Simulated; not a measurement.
Species: the carbon ion C+. Configuration: [He] 2s2 2p1 (the NIST ground configuration). Method: scalar-relativistic Kohn-Sham, AM05, spin-polarised, spherical densities, finite nucleus; open shells are filled with parallel spins first; Fermi nuclear charge, rms radius 2.4702 fm; computed with a radial shooting solver on a logarithmic mesh with Libxc functionals.

Normalised radial functions P(r) = r R(r), r in bohr:

r,1s down,2p up
0.01269,0.3245,0.0012
0.01562,0.3925,0.0017
0.01923,0.4728,0.0026
0.02368,0.5668,0.0039
0.02892,0.6708,0.0057
0.03561,0.7935,0.0084
0.04384,0.9301,0.0125
0.05398,1.0781,0.0184
0.06646,1.2327,0.0269
0.08183,1.3862,0.0390
0.1007,1.5274,0.0561
0.124,1.6418,0.0798
0.1527,1.7126,0.1119
0.188,1.7225,0.1547
0.2297,1.6615,0.2075
0.2828,1.5186,0.2760
0.3482,1.3010,0.3580
0.4286,1.0303,0.4513
0.5278,0.7420,0.5508
0.6498,0.4763,0.6483
0.8,0.2669,0.7307
0.985,0.1267,0.7808
1.213,0.0490,0.7828
1.493,0.0148,0.7273
1.838,0.0033,0.6176
2.245,0.0005,0.4773
2.765,0.0001,0.3231
3.404,0.0000,0.1889
4.191,0.0000,0.0928
5.16,0.0000,0.0368

1s down: eigenvalue -285.65 eV, 0 radial nodes, <r> = 0.271 bohr, 90 % of the charge inside 0.487 bohr. 2p up: eigenvalue -17.635 eV, 0 radial nodes, <r> = 1.48 bohr, 90 % of the charge inside 2.47 bohr.

Run time: the calculation behind this needed 0.11 s of wall time on one thread (processor not recorded).
